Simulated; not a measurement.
Gas-phase electronic energies from the program, PBE0-D4/def2-TZVP geometries. CCSD(T)/CBS is the MP2 limit (def2-TZVPP, def2-QZVPP) plus CCSD(T) − MP2 in def2-TZVPP, frozen cores. This one scheme is used for every species. For Ga outer-core shells are correlated without core-valence functions, which leaves a few kJ/mol of doubt a bond. Scalar relativity is left out up to krypton. One conformer a species, not always the lowest.

Reaction (β-hydride elimination): `C[O][Ga]([F])[F]` → `[F][GaH][F]` + `C=O`

`C[O][Ga]([F])[F]`:

Cartesian coordinates in Å:
```
C 1.240 0.074 0.279
O 0.034 -0.617 0.554
Ga -1.479 -0.210 -0.225
F -1.583 1.077 -1.390
F -2.935 -1.072 0.134
H 1.982 -0.638 -0.095
H 1.618 0.515 1.205
H 1.123 0.871 -0.462
```

`[F][GaH][F]`:

```xyz
4

F    -0.883    1.272   -0.665
Ga   -0.044   -0.067    0.065
F     1.620   -0.145   -0.441
H    -0.693   -1.060    1.040
```

`C=O`:

Cartesian coordinates in Å:
```
C 0.001 0.005 0.000
O -0.258 -1.162 0.013
H -0.526 0.731 0.650
H 0.783 0.426 -0.663
```

```
           species  MP2/def2-TZVPP energy (Eh)
`C[O][Ga]([F])[F]`                 -2237.97973
     `[F][GaH][F]`                 -2123.61165
             `C=O`                  -114.31056
```

Q: Work out ΔE.

A: ΔE = (-2123.61165) + (-114.31056) − (-2237.97973) = 0.05752 Eh = +36.1 kcal/mol. CCSD(T)/CBS gives +34.0 kcal/mol.

Largest T1 diagnostic among the species: 0.015.

In def2-TZVPP, CCSD(T) changes the Hartree–Fock value by +5.0 kcal/mol (the triples alone add +0.0 kcal/mol) and MP2 changes it by +7.3 kcal/mol. The D4 term adds +2.4 kcal/mol with B3LYP and +1.3 kcal/mol with PBE0; it sums over pairs of atoms, weighted by their polarisabilities, and B3LYP, whose exchange is more repulsive, gets the larger term. At CCSD(T), def2-SVP lies −2.6 kcal/mol from the extrapolated value and def2-TZVPP −0.3 kcal/mol.

B3LYP here is the variant with VWN-RPA as its local correlation; programs differ in this.

Wall times of runs on species here (4 to 8 atoms): CCSD(T)/def2-SVP single point (3 runs), 0.3 to 17 s each on 2 to 4 threads; PBE0-D4/def2-TZVPP single point (3 runs), 0.35 to 7 s each on 2 to 4 threads; CCSD(T)/def2-TZVPP single point (3 runs), 1 s to 3.3 min each on 2 to 4 threads; PBE0-D4/def2-TZVP vibrational analysis (3 runs), 4 s to 5.2 min each on 2 to 4 threads; CCSD(T)/def2-QZVPP single point (2 runs), 7 to 33 s each on 2 to 4 threads; MP2/def2-QZVPP single point, 46 s on 4 threads. The processor was Arm Neoverse V2 (where recorded). Some hosts were shared, and the program was a development build.
